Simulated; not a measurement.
Reactions of GaH₅O₂Si, SMILES `[OH][GaH][O][SiH3]`.

Calculated with an electronic-structure code (gas phase, PBE0-D4/def2-TZVP geometries, no zero-point term in ΔE). CCSD(T)/CBS is the MP2 limit (def2-TZVPP, def2-QZVPP) plus CCSD(T) − MP2 in def2-TZVPP, frozen cores. This one scheme is used for every species, atoms too. No spin–orbit coupling; open shells (•) take unrestricted orbitals. Spin–orbit coupling would lower the free atoms: a little for Cl. Elements past krypton have def2 core potentials. For Ga, Sb outer-core shells are correlated without core-valence functions, so the limit isn't a true one: a few kJ/mol of doubt a bond, and 10 to 20 or more in all where bonds break to atoms. Scalar relativity is left out up to krypton. Each species was taken in one conformer, which may not be the lowest. Close contacts that the SMILES don't draw, and that count in the energies: H···Ga 2.02 Å in `CB[CH2][SbH][GaH][OH]`.

Question: Order these by ΔE at CCSD(T)/CBS, lowest first. (Estimate.)
A. `[OH][GaH][O][SiH3]` + `[OH]`• → `[OH][Ga][O][SiH3]`• + H₂O
B. `[OH][GaH][O][SiH3]` + NH₃ → `[NH2][GaH][O][SiH3]` + H₂O
C. `[OH][GaH][O][SiH3]` + `CB[CH2][SbH2]` → `CB[CH2][SbH][GaH][OH]` + `O[SiH3]`
D. `[OH][GaH][O][SiH3]` + `OC(O)=S` → `OC(=S)O[SiH3]` + `[OH][GaH][OH]`
E. `[OH][GaH][O][SiH3]` + Cl• → `[OH][Ga][O][SiH3]`• + HCl
F. `[OH][GaH][O][SiH3]` + H₂ → `[SiH3][O][GaH2]` + H₂O
G. `[OH][GaH][O][SiH3]` + `N=CCCl` → `N=CC([SiH3])Cl` + `[OH][GaH][OH]`

Answer: A (-38.1 kcal/mol), E (-19.3 kcal/mol), C (-5.0 kcal/mol), D (+1.5 kcal/mol), B (+3.8 kcal/mol), F (+11.6 kcal/mol), G (+27.3 kcal/mol).

Largest T1 diagnostic: 0.016, for `[OH][Ga][O][SiH3]`•.

Wall times of runs on species here (2 to 15 atoms): PBE0-D4/def2-TZVPP single point (17 runs), 0.05 to 11 s each on 2 to 4 threads, plus one NVIDIA H100 GPU for one of the runs; PBE0-D4/def2-TZVP vibrational analysis (13 runs), 0.15 s to 3.1 min each on 2 to 4 threads. They ran on various AMD EPYC, Arm Neoverse and Intel Xeon processors (where recorded). Some hosts and some GPUs were shared, and the program was a development build.
